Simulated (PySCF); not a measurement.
B(F)2(Cl)(OH2) (BClF2H2O), SMILES FB(F)Cl.O (of its parts, which are bonded in the computed structure), neutral, multiplicity 1. The structure is a stationary point at B3LYP-D3(BJ)/def2-SVP.

Level of theory: B3LYP-D3(BJ)/def2-SVP (PySCF).

Harmonic wavenumbers (cm⁻¹): 88, 232, 271, 298, 350, 403, 547, 585, 729, 735, 1144, 1321, 1593, 3736, 3832. Rotational constants (GHz): 4.763, 2.841, 2.779; symmetry number 1.

Q: Work out the zero-point energy and the ideal-gas rigid-rotor harmonic-oscillator thermochemistry at 298.15 K and 1 atm.

A: ZPE = ½ Σ hcν = ½ × 15865 cm⁻¹ = 94.89 kJ/mol. H − E(el) = 113.77 kJ/mol. Entropy in J/(mol K): translation 166.46, rotation 111.08, vibration 51.68, total 329.22. G − E(el) = 15.61 kJ/mol. Cp = 93.40 J/(mol K). Modes under 150 cm⁻¹ make the vibrational entropy uncertain.
